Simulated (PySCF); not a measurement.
Intended: Sb, charge -1, triplet (all electrons, no relativity) (in this run its highest filled SCF level lies above zero, so its values depend strongly on the basis, on diffuse functions most of all), HF/STO-3G (PySCF).

PySCF was given this input:
```python
from pyscf import gto, scf

mol = gto.M(
    atom='''
Sb    0.000000    0.000000    0.000000
''',
    basis='sto-3g',
    charge=-1,
    spin=2,
    verbose=4,
)

mf = scf.UHF(mol)
mf.kernel
print('E =', mf.e_tot)
```

Output, abridged:

```
PySCF version 2.14.0

[INPUT] verbose = 4
[INPUT] num. atoms = 1
[INPUT] num. electrons = 52
[INPUT] charge = -1
[INPUT] spin (= nelec alpha-beta = 2S) = 2
[INPUT] symmetry False subgroup None
[INPUT] Mole.unit = angstrom
[INPUT] Symbol           X                Y                Z      unit          X                Y                Z       unit  Magmom
[INPUT]  1 Sb     0.000000000000   0.000000000000   0.000000000000 AA    0.000000000000   0.000000000000   0.000000000000 Bohr   0.0

nuclear repulsion = 0
number of shells = 11
number of NR pGTOs = 81
number of NR cGTOs = 27
basis = sto-3g
ecp = {}
E = 0
```

Q: Diagnose this run.

A: mf.kernel was named but not called. No SCF is run; the script ends without an error and prints an energy of 0. Mend: mf.kernel().
```diff
 mf = scf.UHF(mol)
-mf.kernel
-print('E =', mf.e_tot)
+mf.kernel()
+mf.analyze()
```
The mended run converges to -6251.15600 Eh.
